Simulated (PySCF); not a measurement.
These 5 structures share the formula C8H9FO. Method used: PBE0-D3(BJ)/def2-SVP geometry optimisation, gas phase in PySCF 2.14.0. Energies are electronic, without zero-point or thermal terms, for one conformer each. No frequencies were run at this level. Point groups hold within 0.08 Å.

**Question.** Rank from lowest to highest electronic energy at this level (kcal/mol).
A. `[CH:1]#[C:2]/[C:3](=[CH:4]/[CH2:5][F:6])[O:7][C:8](=[CH2:9])[CH3:10]` with C3–C4–C5–F6 138°, C2–C3–O7–C8 61°, C3–O7–C8–C9 19°
B. `[CH2:1]=[C:2]1[C:3](=[CH2:4])[C:5]([O:6][CH2:7][CH3:8])=[C:9]1[F:10]` with C3–C5–O6–C7 -179°, C5–O6–C7–C8 180°
C. `[CH:1]#[C:2][C@@H:3]([CH3:4])[C@:5]1([F:6])[CH:7]=[CH:8][O:9][CH2:10]1` with C2–C3–C5–F6 178°
D. `[CH:1]#[C:2][C@@H:3]([CH3:4])[C@@:5]1([F:6])[CH:7]=[CH:8][O:9][CH2:10]1` with C2–C3–C5–F6 176°
E. `[CH:1]#[C:2][C@@H:3]1[CH2:4][C@@H:5]([F:6])/[C:7]1=[CH:8]/[O:9][CH3:10]` with C7–C8–O9–C10 1°, C2–C3–C4–C5 -104°, C3–C4–C5–F6 -132°, C4–C5–C7–C8 -161°, C2–C3–C7–C5 104°

**Answer.** C (0.0), D (0.1), B (2.3), A (21.7), E (26.0).

As drawn, the highest has a four-membered ring, which the lowest lacks. Neighbours under 2.5 kcal/mol apart (C#C[C@@H](C)[C@]1(F)C=COC1 and C#C[C@@H](C)[C@@]1(F)C=COC1; C#C[C@@H](C)[C@@]1(F)C=COC1 and C=C1C(=C)C(OCC)=C1F) can change places with a better method, another conformer or zero-point energy. C#C[C@@H](C)[C@]1(F)C=COC1 and C#C[C@@H](C)[C@@]1(F)C=COC1 are stereoisomers, 0.1 kcal/mol apart in the conformers taken.

```csv
SMILES,E (Eh),E rel (kcal/mol),dipole (D),point group,"A, B, C (MHz)"
C#C[C@@H](C)[C@]1(F)C=COC1,-484.34740,0.0,1.15,C1,"1825, 1267, 956.4"
C#C[C@@H](C)[C@@]1(F)C=COC1,-484.34718,0.1,1.15,C1,"1828, 1262, 948.5"
C=C1C(=C)C(OCC)=C1F,-484.34374,2.3,2.06,Cs,"2273, 885.3, 642.3"
C#C/C(=C/CF)OC(=C)C,-484.31284,21.7,1.95,C1,"1582, 900.5, 663.8"
C#C[C@@H]1C[C@@H](F)/C1=C/OC,-484.30604,26.0,2.04,C1,"1457, 1214, 731.5"
```

**Question.** How do the relative energies change in single points at PBE0/pcSseg-1 (no added dispersion term) on the same geometries?

**Answer.** 
| SMILES | PBE0-D3(BJ)/def2-SVP (kcal/mol) | PBE0/pcSseg-1 (kcal/mol) | shift |
| --- | --- | --- | --- |
| C#C[C@@H](C)[C@]1(F)C=COC1 | 0.0 | 0.0 | 0.0 |
| C#C[C@@H](C)[C@@]1(F)C=COC1 | 0.1 | 0.0 | -0.1 |
| C=C1C(=C)C(OCC)=C1F | 2.3 | 4.1 | +1.8 |
| C#C/C(=C/CF)OC(=C)C | 21.7 | 20.2 | -1.5 |
| C#C[C@@H]1C[C@@H](F)/C1=C/OC | 26.0 | 26.0 | 0.0 |

Each column counts from its own lowest isomer. C#C[C@@H](C)[C@@]1(F)C=COC1 becomes the lowest; the largest shift is 1.8 kcal/mol.

**Question.** As an exercise, what shares would exp(−E/RT) give at 1000 K from these electronic energies alone (no entropy, no degeneracies)?

**Answer.** RT = 1.987 kcal/mol: C#C[C@@H](C)[C@]1(F)C=COC1 44.4 %, C#C[C@@H](C)[C@@]1(F)C=COC1 41.5 %, C=C1C(=C)C(OCC)=C1F 14.0 %, C#C/C(=C/CF)OC(=C)C under 0.1 %, C#C[C@@H]1C[C@@H](F)/C1=C/OC under 0.1 %.

Wall time of the runs with 19 atoms in the input: PBE0/pcSseg-1 NMR shielding (5 runs), 44 s to 2.2 min each; PBE0-D3(BJ)/def2-SVP geometry optimisation (5 runs), 3.8 to 11 min each. They ran on one thread of various Arm Neoverse and Intel Xeon processors. Each time covers all that its run computed. The hosts were shared with other jobs.
